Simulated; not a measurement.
`[CH3][Al]([OH])[AlH2]` + CH₃OH → `C[O][Al]([CH3])[OH]` + `[AlH3]` at 400 K and 1 bar (cleavage of the Al–Al bond).

Computed with an electronic-structure code on PBE0-D4/def2-TZVP structures; ΔE is electronic, products minus reactants. CBS: MP2 limit from def2 TZ/QZ plus the TZ coupled-cluster correction, frozen cores. This one scheme is used for every species. Each species was taken in one conformer, which may not be the lowest.

| species | CCSD(T)/CBS energy (Eh) | H − E (kJ/mol) | S (J/(mol·K)) |
| --- | --- | --- | --- |
| `[CH3][Al]([OH])[AlH2]` | -600.90874 | 201.7 | 418.6 |
| CH₃OH | -115.61712 | 151.2 | 252.6 |
| `C[O][Al]([CH3])[OH]` | -472.79725 | 278.9 | 423.6 |
| `[AlH3]` | -243.78045 | 63.6 | 220.9 |

H − E and S are ideal-gas, rigid-rotor, harmonic terms from PBE0-D4/def2-TZVP, for one conformer and one mirror image of each species. 1 Eh = 2625.50 kJ/mol, R = 8.31446 J/(mol·K).

Task: By hand: ΔE, ΔH, ΔS and ΔG.

Result: ΔE = (-472.79725) + (-243.78045) − (-600.90874) − (-115.61712) = -0.05184 Eh = -136.1 kJ/mol. Δ(H − E) = 278.9 + 63.6 − 201.7 − 151.2 = -10.4, so ΔH = -146.5 kJ/mol. ΔS = 423.6 + 220.9 − 418.6 − 252.6 = -26.7 J/(mol·K). ΔG = -146.5 − 400 × (-26.7)/1000 = -135.8 kJ/mol.

Task: By hand: the equilibrium constant, and the temperature at which ΔG would vanish if ΔH and ΔS stayed fixed.

Result: log₁₀ K = −ΔG/(RT ln 10) = 17.7. ΔG = 0 at ΔH/ΔS = 5487 K, far beyond where these terms or the molecules hold.

ΔH outweighs TΔS. A doubt of 5 kJ/mol in ΔE shifts log₁₀ K by 0.7 here. Other conformers and mirror images would add mixing entropy, several J/(mol·K) or more a flexible species. Modes under 60 cm⁻¹, often nearly free rotors, make the harmonic entropy too high. These are equilibria of isolated gas molecules and say nothing of rates. Largest T1 diagnostic: 0.012 (customary marks: 0.02 for closed shells, 0.045 for open ones).

Wall-clock times of runs on species here (4 to 12 atoms): PBE0-D4/def2-TZVP relaxation (4 runs), 1.1 s to 3.6 min each; PBE0-D4/def2-TZVP vibrational analysis (4 runs), 6 s to 2.6 min each. They ran on 2 to 4 threads of Arm Neoverse V1 or Arm Neoverse V2 (where recorded). Some hosts were shared, so the times are rough. The program was a development build.
